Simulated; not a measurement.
Harmonic frequencies (cm⁻¹) at PBE0-D4/def2-TZVP from the program: 240, 327, 411, 569, 626, 664, 702, 731, 791, 815, 953, 997, 1073, 1195, 1436, 1746, 2244, 2260, 3151, 3252, 3615.

(1) Which molecule is it?
A. `C[SiH2]C#N`
B. `[SiH3]C1=NC1`
C. `CC1=N[SiH2]1`
D. `C=C1N[SiH2]1`

Answers

(1) D.

Wall-clock times of runs on species here: PBE0-D4/def2-TZVP vibrational analysis (4 runs), 68 s to 2.1 min each. They ran on 2 threads of various AMD EPYC, Arm Neoverse and Intel Xeon processors. Shared hosts; development build.
